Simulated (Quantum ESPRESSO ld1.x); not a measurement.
Input file for ld1.x (Quantum ESPRESSO 7.5):

```
 &input
    atom='Np',
    iswitch=1,
    rel=1,
    dft='BLYP',
    config='[Rn] 5f4',
    verbosity='high',
    prefix='ld1',
    max_out_wfc=37,
    file_charge='ld1.rho',
 /
```

Command: `OMP_NUM_THREADS=1 ld1.x < ld1.in > ld1.out`

It prints:

```
     Program LD1 v.7.5 starts

     --------------------------- All-electron run ----------------------------

     scalar relativistic calculation

     atomic number is 93.00
     dft =BLYP   lsd =0 sic =0 latt =0  beta=0.20 tr2=1.0E-14
     Exchange-correlation= BLYP
                           (   1   3   1   3   0   0   0)
     mesh =2143 r(mesh) =  99.82319 a.u. xmin = -8.00 dx = 0.00800
     1 Ry =  13.60569312 eV, c = 137.03599908

     n l     nl                  e(Ry)          e(Ha)          e(eV)
     1 0     1S 1( 2.00)   -8765.682392948   -4382.841196474-119263.1846521
     2 0     2S 1( 2.00)   -1647.187344923    -823.593672462 -22411.1255311
     2 1     2P 1( 6.00)   -1362.450484751    -681.225242375 -18537.0831908
     3 0     3S 1( 2.00)    -418.672702457    -209.336351228  -5696.3323086
     3 1     3P 1( 6.00)    -339.899774806    -169.949887403  -4624.5720286
     4 0     4S 1( 2.00)    -108.687238423     -54.343619211  -1478.7652124
     4 1     4P 1( 6.00)     -82.985631324     -41.492815662  -1129.0770334
     3 2     3D 1(10.00)    -272.981221726    -136.490610863  -3714.0987311
     5 0     5S 1( 2.00)     -25.639383613     -12.819691806   -348.8415853
     5 1     5P 1( 6.00)     -17.648186739      -8.824093370   -240.1158130
     4 2     4D 1(10.00)     -57.603515639     -28.801757819   -783.7357566
     6 0     6S 1( 2.00)      -5.349567634      -2.674783817    -72.7845756
     5 2     5D 1(10.00)      -9.364902774      -4.682451387   -127.4159933
     4 3     4F 1(14.00)     -30.839518386     -15.419759193   -419.5930232
     6 1     6P 1( 6.00)      -3.414337845      -1.707168923    -46.4544329
     5 3     5F 1( 4.00)      -1.974571289      -0.987285645    -26.8654110

     final scf error:  6.8E-15 reached in  33 iterations

     Etot =  -57534.481839 Ry,  -28767.240919 Ha, -782796.503890 eV

     Ekin =   68085.252990 Ry,   34042.626495 Ha,  926347.058383 eV
     Encl = -145865.960909 Ry,  -72932.980454 Ha,-1984607.501216 eV
     Eh   =   21209.840742 Ry,   10604.920371 Ha,  288574.584329 eV
     Exc  =    -963.614662 Ry,    -481.807331 Ha,  -13110.645385 eV

     normalization and overlap integrals

     s(1S/1S) =  1.000000  <r> =   0.0134  <r2> =    0.0003  r(max) =   0.0079
     s(1S/2S) = -0.055757
     s(1S/3S) = -0.024349
     s(1S/4S) = -0.012383
     s(1S/5S) = -0.006248
     s(1S/6S) = -0.002814
     s(2S/2S) =  1.000000  <r> =   0.0563  <r2> =    0.0038  r(max) =   0.0476
     s(2S/3S) = -0.016076
     s(2S/4S) = -0.007771
     s(2S/5S) = -0.003873
     s(2S/6S) = -0.001739
     s(2P/2P) =  1.000000  <r> =   0.0527  <r2> =    0.0034  r(max) =   0.0406
     s(2P/3P) = -0.012058
     s(2P/4P) = -0.005561
     s(2P/5P) = -0.002654
     s(2P/6P) = -0.001073
     s(3S/3S) =  1.000000  <r> =   0.1454  <r2> =    0.0242  r(max) =   0.1347
     s(3S/4S) = -0.005782
     s(3S/5S) = -0.002767
     s(3S/6S) = -0.001232
     s(3P/3P) =  1.000000  <r> =   0.1500  <r2> =    0.0261  r(max) =   0.1380
     s(3P/4P) = -0.004732
     s(3P/5P) = -0.002168
     s(3P/6P) = -0.000870
     s(4S/4S) =  1.000000  <r> =   0.3145  <r2> =    0.1116  r(max) =   0.2998
     s(4S/5S) = -0.002029
     s(4S/6S) = -0.000879
     s(4P/4P) =  1.000000  <r> =   0.3394  <r2> =    0.1308  r(max) =   0.3196
     s(4P/5P) = -0.001628
     s(4P/6P) = -0.000637
     s(3D/3D) =  1.000000  <r> =   0.1365  <r2> =    0.0218  r(max) =   0.1121
     s(3D/4D) = -0.003479
     s(3D/5D) = -0.001412
     s(5S/5S) =  1.000000  <r> =   0.6524  <r2> =    0.4755  r(max) =   0.6209
     s(5S/6S) = -0.000585
     s(5P/5P) =  1.000000  <r> =   0.7354  <r2> =    0.6068  r(max) =   0.6889
     s(5P/6P) = -0.000416
     s(4D/4D) =  1.000000  <r> =   0.3520  <r2> =    0.1425  r(max) =   0.3222
     s(4D/5D) = -0.001185
     s(6S/6S) =  1.000000  <r> =   1.4299  <r2> =    2.2808  r(max) =   1.3171
     s(5D/5D) =  1.000000  <r> =   0.8617  <r2> =    0.8430  r(max) =   0.7768
     s(4F/4F) =  1.000000  <r> =   0.3474  <r2> =    0.1411  r(max) =   0.2812
     s(4F/5F) = -0.000582
     s(6P/6P) =  1.000000  <r> =   1.7492  <r2> =    3.4286  r(max) =   1.5705
     s(5F/5F) =  1.000000  <r> =   1.3517  <r2> =    2.2181  r(max) =   1.0196

     ------------------------ End of All-electron run ------------------------
```

Run on one thread of a shared host, so times are rough (Intel(R) Xeon(R) Processor @ 2.60GHz): 0.84 s of CPU time, 0.89 s wall, 33 iterations on 2143 mesh points.
